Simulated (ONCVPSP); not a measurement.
**Logarithmic derivatives: V (Z = 23), ONCV**

| Property | Result |
| --- | --- |
| Element | vanadium (V) |
| Generator | ONCVPSP 4.0.1 |
| Type | optimised norm-conserving Vanderbilt (ONCV) |
| Functional | PBE |
| Relativity | scalar-relativistic |
| Frozen core | [Ne] |
| Valence charge | 13 |
| Reference configuration | 3s2 3p6 3d3 4s1.5 4p0.5 |
| Partial waves | 3s+4s: rc 1.30 bohr, ncon 5, nbas 8, qcut 8.7 1/bohr, 2 projectors; 3p+4p: rc 1.60 bohr, ncon 4, nbas 7, qcut 9.4 1/bohr, 2 projectors; 3d: rc 2.40 bohr, ncon 4, nbas 9, qcut 6.6 1/bohr, 1 projector |
| Local potential | polynomial inside 1.30 bohr (lpopt 3, dvloc0 3 Ha) |
| Core correction | none |

The phase is arctan(r·R′/R) of the radial function R(r), unwrapped; energies in Ha, scanned from -4 to 5 Ha. A pole is an energy at which the radial function vanishes at the test radius. The pseudo phase is shifted by a multiple of π to meet the all-electron one at the reference energy, and phase errors are pseudo minus all-electron; the curves can meet again beyond the range given. Levels narrower than the energy grid can be missing from the lists of poles.

```json
{"channel": "s", "radius (bohr)": "1.32", "reference energy (Ha)": "-0.19", "poles, all-electron": "-1.30", "poles, pseudo": "-1.30", "unbroken range about the reference energy with phases within 0.05 rad": "the whole range", "phase error 1 Ha above the reference energy (rad)": "+0.000"}
{"channel": "p", "radius (bohr)": "1.63", "reference energy (Ha)": "-0.07", "poles, all-electron": "-1.14", "poles, pseudo": "-1.14", "unbroken range about the reference energy with phases within 0.05 rad": "the whole range", "phase error 1 Ha above the reference energy (rad)": "+0.000"}
{"channel": "d", "radius (bohr)": "2.44", "reference energy (Ha)": "-0.22", "poles, all-electron": "-0.07, 2.60", "poles, pseudo": "-0.07, 3.65", "unbroken range about the reference energy with phases within 0.05 rad": "below 0.3", "phase error 1 Ha above the reference energy (rad)": "+0.483"}
```

Phases in the s channel:

| E (Ha) | all-electron | pseudo |
| --- | --- | --- |
| -3.98 | 0.263 | 0.264 |
| -3.50 | -0.451 | -0.451 |
| -3.02 | -1.001 | -1.001 |
| -2.54 | -1.280 | -1.280 |
| -2.06 | -1.431 | -1.431 |
| -1.58 | -1.527 | -1.527 |
| -1.10 | -1.598 | -1.598 |
| -0.62 | -1.655 | -1.655 |
| -0.14 | -1.706 | -1.706 |
| 0.34 | -1.757 | -1.757 |
| 0.82 | -1.812 | -1.811 |
| 1.30 | -1.875 | -1.874 |
| 1.78 | -1.954 | -1.953 |
| 2.26 | -2.061 | -2.060 |
| 2.74 | -2.220 | -2.218 |
| 3.22 | -2.472 | -2.467 |
| 3.70 | -2.874 | -2.863 |
| 4.18 | -3.383 | -3.366 |
| 4.66 | -3.804 | -3.789 |

The ONCVPSP run behind this took 4.2 s of wall time on one thread (processor not recorded).
